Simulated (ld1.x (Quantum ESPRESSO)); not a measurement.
# Configuration tests for P (RRKJ)

P (Z = 15), norm-conserving RRKJ (Kleinman–Bylander form), made with ld1.x (Quantum ESPRESSO) 7.5 (BLYP, scalar-relativistic). Core [He], reference 2s2 2p6 3s1.5 3p3.5. Waves: 2s (bound): rc 0.80 bohr; 2p (bound): rc 0.45 bohr. Local part: the p channel. Core correction: none.

Occupied shells without a wave of their own: 3p, 3s. They enter only through the test configuration that unscreens the potential.

Energies are relative to the spin-unpolarised reference configuration 2s2 2p6 3s1.5 3p3.5; without spin polarisation the order of configurations can differ from experiment.

```csv
valence configuration,charge,ΔE all-electron (eV),error AE − PS (meV)
2s2 2p6 3s2 3p3,0,-4.258,+139
2s2 2p6 3s2 3p2,+1,5.318,+183
2s2 2p6 3s2 3p1,+2,24.330,+250
2s2 2p6 3s2 3p3.3,-0.3,-5.521,+130
2s1 2p6 3s2 3p3,+1,184.163,+150
2s2 2p5 3s2 3p3,+1,136.121,+365
2s2 2p6 3s2 3p2.5,+0.5,-0.560,+158
```

ld1.x printed “convergence not achieved” for 6 of the counted tests; their residual had stalled under 1e-8, short of the target of 1e-14. The 3p, 3s levels have no wave, so the channel is fitted at the deeper level alone: the likely source of the large errors.

A Bessel basis up to 400 Ry misses an occupied level by 0.08 Ry, so cutoffs and ghosts were not judged.

Cost: the run behind this took 2.4 s of wall time on one thread (processor not recorded).
